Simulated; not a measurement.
All-electron atom: Ti I in [Ar] 3d2 4s2. Method: Dirac Kohn-Sham, exchange-only LDA, spin-unpolarised, spherical densities, finite nucleus; open shells are shared between the two j in proportion to 2j + 1; Fermi nuclear charge, rms radius 3.5921 fm; computed with a radial shooting solver on a logarithmic mesh with Libxc functionals.

Normalised radial functions P(r) = r R(r) (large component), r in bohr:

```
   r/bohr * 2p3/2, o 3d5/2 (the largest magnitude, 1.79, reaches the edge; | marks zero, & curves that meet)
 0.002995 &
 0.003932 &
 0.005161 &
 0.006774 &
 0.008891 o*
  0.01167 o*
  0.01532 o *
  0.02011 o  *
  0.02639 o    *
  0.03464 o       *
  0.04547 o            *
  0.05968 o                  *
  0.07834 |o                         *
   0.1028 |o                                   *
    0.135 | o                                           *
   0.1772 |  o                                                 *
   0.2325 |     o                                                *
   0.3052 |        o                                        *
   0.4006 |            o                        *
   0.5259 |                o      *
   0.6903 |          *         o
    0.906 |   *                  o
    1.189 |*                     o
    1.561 *                   o
    2.049 *               o
    2.689 *          o
     3.53 *      o
    4.634 *   o
    6.082 * o
    7.983 *o
    10.48 &
```

2p3/2: eigenvalue -440.29 eV, 0 radial nodes, <r> = 0.291 bohr, 90 % of the charge inside 0.479 bohr. 3d5/2: eigenvalue -3.297 eV, 0 radial nodes, <r> = 1.65 bohr, 90 % of the charge inside 2.97 bohr.

Cost: the calculation behind this took 0.08 s of wall time on one thread of Intel Xeon Platinum 8375C. The host was shared, so the time is rough.
